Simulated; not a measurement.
Basis-set extrapolation for CH₄Cl₂OSi, SMILES `C[Si](O)(Cl)Cl` (PBE0-D4/def2-TZVP geometry, frozen core, the Gaussian-basis code of the program). Multiplicity 1, RHF reference.

|  | def2-TZVPP | def2-QZVPP |
| --- | --- | --- |
| HF | -1323.268199 | -1323.308440 |
| MP2 correlation | -0.910847 | -0.991678 |
| CCSD(T) correlation | -0.998618 | not run |

Energies in hartree. Use E(X) = E(∞) + A·exp(−7.88·√X) for Hartree–Fock and E(X) = E(∞) + B·X^(−2.97) for correlation, with X = 3 and 4, and add CCSD(T) minus MP2 of the smaller set to the MP2 limit.

Problem. What is the CCSD(T) energy at the basis-set limit?

Solution. HF limit: -1323.308440 + (-0.040241) × 0.13774 = -1323.31398. MP2 limit: -0.991678 + (-0.080831) × 0.74074 = -1.05155. Higher-order term: -0.998618 − (-0.910847) = -0.08777. Total: -1324.45330 hartree, 117.0 kcal/mol below CCSD(T)/def2-TZVPP.

Wall times of runs on this molecule (9 atoms): PBE0-D4/def2-TZVPP single point, 3.4 s; CCSD(T)/def2-TZVPP single point, 2.5 min. They ran on 4 threads of Arm Neoverse V1. The hosts were shared, so the times are rough. The program was a development build.
